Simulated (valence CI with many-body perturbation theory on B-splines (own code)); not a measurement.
**Level structure of Pa²⁶⁺**

Calculated by relativistic CI+MBPT: five valence electrons over a frozen Dirac-Fock core [Kr] 4d10 4f14, radial functions for each j: 11 s, 11 p, 10 d, 8 f, 5 g, 2 h, with the one-electron correlation potential Σ1, the two-electron term Σ2, the three-electron term Σ3, Breit, model QED; selected CI, second order for the rest, scaled by the run's own slope (own B-spline code, finite nucleus).

No measured spectrum was set against this ion. As an estimate, large intervals hold to a few tenths of a per cent, small ones and those within an open d or f shell to about a per cent. The list stops below the first excitations out of the core.

Levels 1 to 10 of 10, with energies above the lowest level, (5s^2 5p1/2^2 5p3/2) J=3/2. "Leading %" is the weight of the configuration and term that name the level; weights of strongly mixed levels are sums over their largest components and can fall short, so below about 35 % the name and the second component can differ from the true leading terms, or belong to a minority configuration. In the jj column 3d3/2^4 stands for four electrons in 3d with j = 3/2. Lifetimes count E1, E2, E3, M1 and M2 decay at the calculated energies, and are blank where another channel may lead or the interval is too uncertain; long ones can be off by a factor of two.

```
No.  Configuration  Term    J  E (eV)  Leading %                 Leading jj  Lifetime
  1        5s2 5p3   2P°  3/2    0.00         47  5s^2 5p1/2^2 5p3/2 (99 %)          
  2        5s2 5p3   4S°  3/2   59.39         55  5s^2 5p1/2 5p3/2^2 (99 %)    482 ns
  3        5s2 5p3   2D°  5/2   62.60         99  5s^2 5p1/2 5p3/2^2 (99 %)   1.71 μs
  4        5s2 5p3   2P°  1/2   66.70         99  5s^2 5p1/2 5p3/2^2 (99 %)    676 ns
  5     5s2 5p2 5d    2D  3/2  100.39         39  5s^2 5p1/2^2 5d3/2 (98 %)   75.0 ps
  6     5s2 5p2 5d    2D  5/2  114.23         25  5s^2 5p1/2^2 5d5/2 (83 %)   8.81 ps
  7         5s 5p4    4P  5/2  124.99         60  5s 5p1/2^2 5p3/2^2 (82 %)   5.56 ps
  8        5s2 5p3   2P°  3/2  126.73         52        5s^2 5p3/2^3 (98 %)    224 ns
  9         5s 5p4    2S  1/2  132.53         59  5s 5p1/2^2 5p3/2^2 (94 %)   5.42 ps
 10         5s 5p4    2P  3/2  133.51         41  5s 5p1/2^2 5p3/2^2 (90 %)   2.63 ps
```

The ionisation energy to 5s2 5p2 3P_0 of the next ion comes out as 770.69 eV (NIST: 790 ± 40 eV (theoretical)). All 10 levels together are meant to be complete up to 141.59 eV.

The run behind this took 2.9 min of wall time on one thread of Intel Xeon Platinum 8259CL (Skylake/Cascade Lake). The host was shared with other jobs.
